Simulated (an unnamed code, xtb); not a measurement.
One start relaxed at several levels (xtb for GFN2-xTB, else the unnamed code in def2-TZVP; the unnamed code runs restricted): C2H10Ge2 (intended: SMILES [GeH3][CH2][CH2][GeH3]), positions of Ge1 and C3 exchanged.

```xyz
14

Ge     0.4968     0.0416     0.5761
C     -0.4968    -0.0416    -0.5761
C     -0.0320     1.2467    -1.9624
Ge     0.0320    -1.2467     1.9624
H     -1.0544     1.1448    -3.1227
H      1.3906     0.9382    -2.4945
H     -0.0635     2.6770    -1.3660
H     -1.5217     0.1826    -0.2116
H     -0.4823    -1.0604    -1.0182
H      1.5217    -0.1826     0.2116
H      0.4823     1.0603     1.0181
H     -1.3906    -0.9382     2.4945
H      1.0544    -1.1448     3.1227
H      0.0635    -2.6770     1.3660
```
Charge 0, spin multiplicity 1.

Bonds are judged by distance (1.2 times the sum of covalent radii, 1.32 for bridging hydrogen, 1.5 where pieces are held stiffly; atoms across a flat four-ring of two O, N, S or halogen bridges, and doubly bridged s-block atoms, are not joined).

| level | first stationary point | lowering from it (kcal/mol) | final structure | point group | C–C bonds (Å) | C–Ge bonds (Å) | Ge–Ge bonds (Å) | lowest mode (cm⁻¹) | rough cost (core-s, shared machine) |
|---|---|---|---|---|---|---|---|---|---|
| GFN2-xTB | flat minimum, with a mode at 21i cm⁻¹ along which no lower structure was found | 0.0 | lost Ge–H, Ge–H, Ge–H, C–Ge …; formed Ge–Ge, Ge–H, Ge–H, C–H … (bonds: 1 C–C, 1 C–Ge, 5 C–H, 1 Ge–Ge, 5 Ge–H) | Cs | 1.522 | 1.985 | 2.383 | 21i | - |
| PBE | minimum | 0.0 | C[CH2][GeH2][GeH3] | Cs | 1.531 | 1.984 | 2.440 | 51 | 500 |
| PBE0 | minimum | 0.0 | C[CH2][GeH2][GeH3] | Cs | 1.522 | ___ | ___ | 53 | 1000 |

Task: Estimate the withheld PBE0 entries.

Result: 
- PBE0, C–Ge bonds (Å): 1.967
- PBE0, Ge–Ge bonds (Å): 2.426

PBE: The intended structure (SMILES [GeH3][CH2][CH2][GeH3]) lies 13.8 kcal/mol higher at this level.
PBE0: The intended structure (SMILES [GeH3][CH2][CH2][GeH3]) lies 13.6 kcal/mol higher at this level.
